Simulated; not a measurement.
Reactions of Cl$_{2}$F$_{2}$H$_{2}$Si$_{2}$, SMILES `F[SiH](Cl)[SiH](F)Cl`.

Calculated with an electronic-structure code (gas phase, PBE0-D4/def2-TZVP geometries, no zero-point term in ΔE). CCSD(T)/CBS is the MP2 limit (def2-TZVPP, def2-QZVPP) plus CCSD(T) − MP2 in def2-TZVPP, frozen cores. This one scheme is used for every species. Functionals use def2-TZVPP. For Se outer-core shells are correlated without core-valence functions, which leaves a few kJ/mol of doubt a bond. Scalar relativity is left out up to krypton. Each species was taken in one conformer, which may not be the lowest.

| reaction | r2SCAN-D4 (kcal/mol) | PBE-D4 (kcal/mol) | MP2/CBS(def2) (kcal/mol) | CCSD(T)/CBS(def2) (kcal/mol) |
| --- | --- | --- | --- | --- |
| `F[Si@@H](Cl)[Si@@H](F)Cl` + `C[SiH2][SiH](O)Cl` → `O[Si@H](Cl)[Si@H](F)Cl` + `C[SiH2][SiH](F)Cl` | -1.0 | -1.0 | -0.5 | -0.6 |
| `F[Si@@H](Cl)[Si@@H](F)Cl` + `[SiH3]C#C[SiH2]Cl` → `F[SiH]([SiH3])Cl` + `F[SiH](Cl)C#C[SiH2]Cl` | -3.7 | -3.0 | -3.5 | -3.6 |
| `F[Si@@H](Cl)[Si@@H](F)Cl` + `O[SiH3]` → `F[SiH](Cl)O[SiH3]` + `F[SiH2]Cl` | -36.2 | -30.2 | -39.1 | -37.8 |
| `F[Si@@H](Cl)[Si@@H](F)Cl` + `[SiH3][SiH2][SiH3]` → `F[SiH](Cl)[SiH2][SiH3]` + `F[SiH]([SiH3])Cl` | -1.1 | -1.0 | -1.1 | -1.2 |
| `F[Si@@H](Cl)[Si@@H](F)Cl` + `CF` → `C[SiH](F)Cl` + `F[SiH](F)Cl` | -66.9 | -60.3 | -71.5 | -68.1 |
| `F[Si@@H](Cl)[Si@@H](F)Cl` + `C[SeH]` → `C[Se][SiH](F)Cl` + `F[SiH2]Cl` | -19.3 | -16.9 | -23.2 | -20.5 |
| `F[Si@@H](Cl)[Si@@H](F)Cl` + `C#CCCF` → `FC[SiH](F)Cl` + `C#CC[SiH](F)Cl` | -10.3 | -7.8 | -11.8 | -10.2 |
| `F[Si@@H](Cl)[Si@@H](F)Cl` + `O[SiH](O)CCl` → `O[Si@H](Cl)[Si@H](F)Cl` + `O[SiH](F)CCl` | -2.6 | -2.7 | -2.2 | -2.2 |
| `F[Si@@H](Cl)[Si@@H](F)Cl` + `S[SiH2]Cl` → `F[SiH](Cl)S[SiH2]Cl` + `F[SiH2]Cl` | -19.7 | -17.1 | -23.1 | -20.4 |
| `F[Si@@H](Cl)[Si@@H](F)Cl` + `O[SiH2]CC[SiH3]` → `O[Si@H](Cl)[Si@H](F)Cl` + `F[SiH2]CC[SiH3]` | -2.0 | -1.8 | -2.1 | -2.0 |

Largest T1 diagnostic: 0.013, for `[SiH3][SiH2][SiH3]`.

Wall-clock times of runs on species here (5 to 15 atoms): PBE-D4/def2-TZVPP single point (26 runs), 0.7 to 5.5 s each on 2 to 4 threads, plus one NVIDIA H100 GPU for 3 of the runs; PBE0-D4/def2-TZVP vibrational analysis (19 runs), 7.5 s to 5.9 min each on 2 to 4 threads, plus one NVIDIA H100 GPU for 2 of the runs. They ran on various AMD EPYC, Arm Neoverse and Intel Xeon processors (where recorded). Some hosts and some GPUs were shared with other jobs. The program was a development build.
